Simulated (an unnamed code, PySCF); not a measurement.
C₃H₆BNO, SMILES CB1CN=CO1. Atoms are numbered in the order given.

```xyz
12

C     -2.2414    -0.0513    -0.3072
B     -0.6956     0.0120    -0.0709
C      0.1961     0.5376     1.1336
N      1.5731     0.2534     0.6871
C      1.4745    -0.2804    -0.4531
O      0.2167    -0.4718    -0.9983
H     -2.5009    -0.2931    -1.3485
H     -2.7350     0.8907    -0.0187
H     -2.6709    -0.8357     0.3413
H      0.0004     0.0341     2.0969
H      0.0835     1.6166     1.3409
H      2.3062    -0.6197    -1.0794
```

The structure is a stationary point at ωB97X-D3(BJ)/def2-SVP. This is a generated structure with no PubChem entry under its InChIKey; it may be hypothetical. Other conformers were not sampled.

Two levels are set side by side: PBE-D3(BJ)/def2-SVP (unnamed code) and ωB97X-D3(BJ)/def2-SVP (PySCF). Each level has its own optimised geometry; the coordinates shown are those of the second. Frequencies come from the Hessian of PySCF at each geometry. Differences are taken from unrounded values.

| quantity | ωB97X-D3(BJ) |
|---|---|
| mean bond length (Å) | 1.273 |
| bond C1–B2 (Å) | 1.565 |
| bond B2–C3 (Å) | 1.588 |
| bond B2–O6 (Å) | 1.388 |
| bond C3–N4 (Å) | 1.475 |
| bond N4–C5 (Å) | 1.263 |
| bond C5–O6 (Å) | 1.384 |
| bond C1–H7 (Å) | 1.100 |
| bond C1–H8 (Å) | 1.102 |
| bond C1–H9 (Å) | 1.105 |
| bond C3–H10 (Å) | 1.104 |
| bond C3–H11 (Å) | 1.105 |
| bond C5–H12 (Å) | 1.095 |
| highest harmonic wavenumber (cm⁻¹) | 3242 |
| mean harmonic wavenumber (cm⁻¹) | 1388 |
| zero-point energy (kcal/mol) | 59.54 |

### Question
What does PBE-D3(BJ) give, and how far is it from ωB97X-D3(BJ)? (The exact figures need the calculation; the answer reports its results.)

### Answer

| quantity | PBE-D3(BJ) | PBE-D3(BJ) minus ωB97X-D3(BJ) |
|---|---|---|
| mean bond length (Å) | 1.280 | 0.007 |
| bond C1–B2 (Å) | 1.563 | -0.002 |
| bond B2–C3 (Å) | 1.589 | 0.001 |
| bond B2–O6 (Å) | 1.397 | 0.009 |
| bond C3–N4 (Å) | 1.478 | 0.002 |
| bond N4–C5 (Å) | 1.276 | 0.013 |
| bond C5–O6 (Å) | 1.395 | 0.011 |
| bond C1–H7 (Å) | 1.107 | 0.007 |
| bond C1–H8 (Å) | 1.110 | 0.008 |
| bond C1–H9 (Å) | 1.113 | 0.008 |
| bond C3–H10 (Å) | 1.114 | 0.009 |
| bond C3–H11 (Å) | 1.114 | 0.009 |
| bond C5–H12 (Å) | 1.102 | 0.007 |
| highest harmonic wavenumber (cm⁻¹) | 3140 | -102 |
| mean harmonic wavenumber (cm⁻¹) | 1330 | -58 |
| zero-point energy (kcal/mol) | 57.05 | -2.49 |

Exact exchange shortens and stiffens bonds; PBE has none. Differences between two approximate levels are no errors against the true value.
